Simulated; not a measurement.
Born–Oppenheimer molecular dynamics of ClFH$_{6}$Si$_{2}$ (10 atoms, charge 0, multiplicity 1). It starts at the highest image of a converged band, a first-order saddle point between two minima.

Method: RKS PBE0-D4/def2-SVP.

* ensemble: NVE (velocity Verlet)
* time step: 0.5 fs
* steps asked: 200
* starting velocities drawn for: 100 K
* seed: 6068

First frame:

```xyz
10
Properties=species:S:1:pos:R:3
Si -0.701 0.628 -0.195
F 0.747 2.018 -0.019
H -1.771 0.578 -1.231
H -1.303 1.484 0.879
Si 0.087 -1.375 0.706
H 1.213 1.635 -0.838
Cl 0.917 0.394 -2.002
H 0.027 -2.448 -0.327
H -0.716 -1.773 1.904
H 1.501 -1.140 1.124
```

Task: What does the run give?

Result: All steps were run.

| Item | Value |
| --- | --- |
| steps done | 200 |
| time covered | 100 fs |
| mean temperature over the second half | 726 K |
| spread of the potential energy over the second half | 33.4 meV per atom |
| mean potential energy of the second half above the start | -64.7 meV per atom |

The conserved energy stayed within 0.2 meV per atom of its start (net change -0.16 meV per atom), so the integration is sound. The kinetic energy rose, since the run started high on the potential surface and went downhill. It ends in pieces (ClH + FH5Si2), so much of that is their flight and rotation, not heat. A run of 0.1 ps of so small a system gives no equilibrium averages. The orbitals stay closed-shell, which can raise the energy where a bond breaks towards radicals; this wasn't checked here.

Task: What happens to the structure?

Result: Between its relaxed ends the band would form Si1–Cl7, F2–H6 and break Si1–F2, H6–Cl7. These pairs go: Si1–Cl7 2.44 → 3.56 Å, F2–H6 1.02 → 2.83 Å, Si1–F2 2.02 → 1.72 Å, H6–Cl7 1.73 → 1.25 Å. In the last frame they stand as before the step (other bonds may differ from the relaxed reactants and products). These pairs come and go: their bonding changes 7 times, last at 66 of 100 fs, so the outcome isn't settled. It ends as ClH + FH5Si2. Pairs count as bonded within 1.25 times the sum of covalent radii (0.12 Å more for H–H). This is one draw of velocities; another would differ in detail.

Task: How do temperature and energy run in time?

Result: 
| time (fs) | T (K) | potential energy less start (eV) | conserved less start (meV/atom) |
| --- | --- | --- | --- |
| 0 | 100 | 0.000 | 0.00 |
| 8 | 41 | 0.061 | 0.02 |
| 16 | 79 | 0.022 | 0.00 |
| 24 | 38 | 0.065 | 0.02 |
| 32 | 84 | 0.017 | 0.02 |
| 40 | 57 | 0.045 | 0.03 |
| 48 | 118 | -0.019 | 0.03 |
| 56 | 244 | -0.148 | 0.03 |
| 64 | 474 | -0.386 | 0.01 |
| 72 | 806 | -0.731 | -0.03 |
| 80 | 882 | -0.808 | 0.03 |
| 88 | 1061 | -0.994 | -0.01 |
| 96 | 1092 | -1.028 | -0.19 |

Run time: 8.5 min on 2 threads of Intel(R) Xeon(R) Platinum 8488C (Sapphire Rapids) (shared host), peak memory 0.23 GiB.
